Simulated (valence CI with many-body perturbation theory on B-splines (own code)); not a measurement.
E1 transitions of Bh LXXVII

Method: relativistic CI+MBPT: three valence electrons over a frozen Dirac-Fock core [Ar] 3d10, radial functions for each j: 11 s, 11 p, 10 d, 8 f, 5 g, 2 h, with the one-electron correlation potential Σ1, the two-electron term Σ2, the three-electron term Σ3, Breit, model QED; selected CI, second order for the rest, scaled by the run's own slope (own B-spline code, finite nucleus).

No measured spectrum was set against this ion. As an estimate, large intervals hold to a few tenths of a per cent, small ones and those within an open d or f shell to about a per cent.

Lines 151 to 200 of 547 in falling wavelength, among levels below 207.66 Ry, chosen from the strongest by gf and those to the six lowest levels. Wavelengths and rates use the calculated energies. Electric multipoles are in the length gauge, E1 and E2 with the static RPA response of the core. Weak lines are less certain than strong ones. Lines between different terms over intervals too small for the method are left out, as are lines whose strength nearly cancels. Where a level lies close to another of its J and parity, the split of strength between their lines is uncertain. The highest levels of a list are the least certain.

Levels are named by their leading jj configuration (3d3/2^4 stands for four electrons in 3d with j = 3/2), which in mixed levels can hold well under half, so a name can repeat and another be missing. Letters in brackets count levels of one name in rising energy.

| λ vac (nm) | Upper | Lower | A (s⁻¹) | log gf | Branch % |
| --- | --- | --- | --- | --- | --- |
| 3.027 | (4s 4p1/2 4d5/2) J=5/2 [a] | (4s 4p1/2 4p3/2) J=5/2 | 5.23e+10 | -1.37 | 3.0 |
| 3.026 | (4p1/2 4p3/2 4d5/2) J=3/2 [a] | (4p1/2 4p3/2^2) J=3/2 | 9.14e+11 | -0.30 | 6.7 |
| 3.026 | (4s 4d5/2 4f5/2) J=11/2 | (4s 4d3/2 4d5/2) J=9/2 | 2.55e+12 | 0.62 | 78.5 |
| 3.022 | (4p1/2 4d5/2^2) J=5/2 | (4p1/2 4p3/2 4d5/2) J=7/2 [b] | 3.73e+11 | -0.51 | 9.7 |
| 3.019 | (4s 4d5/2 4f5/2) J=5/2 [b] | (4s 4p3/2 4f5/2) J=5/2 [b] | 4.31e+11 | -0.45 | 12.4 |
| 3.018 | (4s 4d5/2 4f7/2) J=9/2 | (4s 4p3/2 4f7/2) J=7/2 [a] | 5.81e+11 | -0.10 | 25.9 |
| 3.016 | (4p1/2 4d3/2 4d5/2) J=5/2 [a] | (4p1/2 4p3/2 4d3/2) J=3/2 [a] | 3.46e+11 | -0.55 | 10.4 |
| 3.013 | (4s 4d5/2 4f7/2) J=9/2 | (4s 4p3/2 4f7/2) J=9/2 [a] | 9.08e+11 | 0.09 | 40.5 |
| 3.012 | (4s 4d3/2 4d5/2) J=1/2 | (4s 4p3/2 4d3/2) J=1/2 [b] | 1.34e+12 | -0.44 | 5.0 |
| 3.009 | (4p1/2 4d3/2 4d5/2) J=7/2 | (4p1/2 4p3/2 4d3/2) J=5/2 [a] | 4.30e+11 | -0.33 | 15.0 |
| 3.008 | (4s 4p1/2 4d5/2) J=3/2 | (4s 4p1/2 4p3/2) J=1/2 | 1.31e+12 | -0.15 | 49.2 |
| 3.007 | (4s 4d5/2 4f7/2) J=13/2 | (4s 4p3/2 4f7/2) J=11/2 | 1.61e+12 | 0.48 | 100.0 |
| 3.004 | (4s 4p1/2 4d5/2) J=5/2 [b] | (4s 4p1/2 4p3/2) J=3/2 [b] | 1.29e+12 | 0.02 | 76.1 |
| 2.996 | (4s 4d5/2 4f5/2) J=1/2 [b] | (4s 4p3/2 4f5/2) J=3/2 [b] | 1.80e+12 | -0.31 | 22.9 |
| 2.993 | (4s 4d5/2 4f5/2) J=3/2 [b] | (4s 4p3/2 4f5/2) J=5/2 [b] | 6.43e+11 | -0.46 | 16.1 |
| 2.991 | (4s 4d5/2^2) J=3/2 | (4s 4p3/2 4d5/2) J=1/2 | 1.04e+12 | -0.25 | 23.5 |
| 2.990 | (4s 4d3/2 4f5/2) J=5/2 [a] | (4s 4d3/2^2) J=5/2 | 2.80e+11 | -0.65 | 1.3 |
| 2.990 | (4s 4d3/2 4d5/2) J=5/2 [a] | (4s 4p3/2 4d3/2) J=5/2 [a] | 5.61e+11 | -0.35 | 4.5 |
| 2.990 | (4s 4d5/2 4f5/2) J=9/2 [a] | (4s 4p3/2 4f5/2) J=7/2 [a] | 1.87e+12 | 0.40 | 61.3 |
| 2.988 | (4s 4p1/2 4f5/2) J=5/2 [b] | (4s 4p1/2 4d3/2) J=3/2 [b] | 6.95e+11 | -0.25 | 42.9 |
| 2.986 | (4s 4p1/2 4d5/2) J=3/2 | (4s 4p1/2 4p3/2) J=3/2 [b] | 3.83e+11 | -0.69 | 14.4 |
| 2.986 | (4p1/2 4d3/2 4d5/2) J=5/2 [a] | (4p1/2 4p3/2 4d3/2) J=5/2 [a] | 7.33e+11 | -0.23 | 21.9 |
| 2.984 | (4s 4d5/2^2) J=9/2 | (4s 4p3/2 4d5/2) J=7/2 [a] | 1.91e+12 | 0.41 | 45.4 |
| 2.984 | (4p1/2 4d3/2 4d5/2) J=3/2 [a] | (4p1/2 4p3/2 4d3/2) J=1/2 [a] | 3.63e+11 | -0.71 | 14.6 |
| 2.983 | (4s 4d3/2 4d5/2) J=3/2 [b] | (4s 4p3/2 4d3/2) J=3/2 [b] | 1.12e+12 | -0.23 | 5.0 |
| 2.982 | (4s 4d5/2^2) J=1/2 | (4s 4p3/2 4d5/2) J=3/2 [b] | 2.08e+12 | -0.26 | 50.6 |
| 2.979 | (4p1/2 4d3/2 4d5/2) J=3/2 [a] | (4p1/2 4p3/2 4d3/2) J=3/2 [a] | 9.47e+11 | -0.30 | 38.1 |
| 2.977 | (4s 4p3/2 4d5/2) J=5/2 [a] | (4s 4p3/2^2) J=5/2 | 1.12e+12 | -0.05 | 23.3 |
| 2.976 | (4s 4d5/2 4f5/2) J=7/2 [a] | (4s 4p3/2 4f5/2) J=5/2 [a] | 1.77e+12 | 0.27 | 53.7 |
| 2.975 | (4p1/2 4p3/2 4f5/2) J=3/2 [b] | (4p1/2 4p3/2 4d3/2) J=3/2 [b] | 8.53e+11 | -0.34 | 5.0 |
| 2.972 | (4s 4d5/2 4f5/2) J=9/2 [a] | (4s 4d3/2 4d5/2) J=7/2 [b] | 2.94e+11 | -0.41 | 9.6 |
| 2.970 | (4p1/2^2 4d5/2) J=5/2 | (4p1/2^2 4p3/2) J=3/2 | 1.43e+12 | 0.05 | 82.5 |
| 2.969 | (4p1/2 4d5/2^2) J=1/2 | (4p1/2 4p3/2 4d5/2) J=1/2 | 9.23e+11 | -0.61 | 26.8 |
| 2.968 | (4p1/2 4p3/2 4d5/2) J=3/2 [b] | (4p1/2 4p3/2^2) J=1/2 | 1.46e+12 | -0.11 | 10.3 |
| 2.967 | (4p1/2 4d5/2^2) J=1/2 | (4p1/2 4p3/2 4d5/2) J=3/2 [b] | 2.30e+12 | -0.22 | 66.9 |
| 2.966 | (4p1/2 4p3/2 4d5/2) J=1/2 | (4p1/2 4p3/2^2) J=1/2 | 1.81e+12 | -0.32 | 16.2 |
| 2.964 | (4s 4d5/2 4f7/2) J=9/2 | (4s 4p3/2 4f5/2) J=7/2 [b] | 1.33e+11 | -0.76 | 5.9 |
| 2.961 | (4p1/2 4d3/2 4d5/2) J=1/2 | (4p1/2 4p3/2 4d3/2) J=1/2 [a] | 1.40e+12 | -0.43 | 70.1 |
| 2.960 | (4s 4d5/2 4f5/2) J=3/2 [b] | (4s 4d3/2 4d5/2) J=1/2 | 3.50e+11 | -0.74 | 8.7 |
| 2.958 | (4s 4p3/2 4d5/2) J=1/2 | (4s 4p3/2^2) J=1/2 | 1.94e+12 | -0.29 | 68.4 |
| 2.954 | (4s 4d5/2 4f5/2) J=5/2 [a] | (4s 4p3/2 4f5/2) J=3/2 [a] | 1.09e+12 | -0.07 | 32.7 |
| 2.952 | (4p1/2 4d3/2 4d5/2) J=3/2 [b] | (4p1/2 4p3/2 4d3/2) J=1/2 [b] | 1.47e+12 | -0.11 | 7.3 |
| 2.948 | (4s 4d5/2 4f5/2) J=5/2 [b] | (4s 4d3/2 4d5/2) J=3/2 [b] | 4.02e+11 | -0.50 | 11.5 |
| 2.943 | (4s 4d5/2^2) J=5/2 | (4s 4p3/2 4d5/2) J=3/2 [a] | 4.93e+11 | -0.42 | 11.7 |
| 2.941 | (4s 4p1/2 4f5/2) J=3/2 | (4s 4p1/2 4d3/2) J=1/2 | 8.98e+11 | -0.33 | 49.2 |
| 2.941 | (4p1/2 4p3/2 4f5/2) J=5/2 [b] | (4p1/2 4p3/2 4d3/2) J=3/2 [b] | 1.86e+12 | 0.16 | 10.0 |
| 2.941 | (4p1/2 4p3/2 4f5/2) J=1/2 | (4p1/2 4p3/2 4d3/2) J=1/2 [b] | 8.79e+11 | -0.64 | 7.8 |
| 2.940 | (4s 4p1/2 4d5/2) J=7/2 | (4s 4p1/2 4p3/2) J=5/2 | 1.48e+12 | 0.19 | 96.5 |
| 2.938 | (4s 4d5/2 4f5/2) J=3/2 [a] | (4s 4p3/2 4f5/2) J=1/2 | 5.94e+11 | -0.51 | 17.3 |
| 2.937 | (4s 4d5/2^2) J=1/2 | (4s 4p3/2 4d5/2) J=1/2 | 1.11e+12 | -0.54 | 27.1 |

The calculation behind this took 2.6 min on one thread of Arm Neoverse N1. The host was shared, so the time is rough.
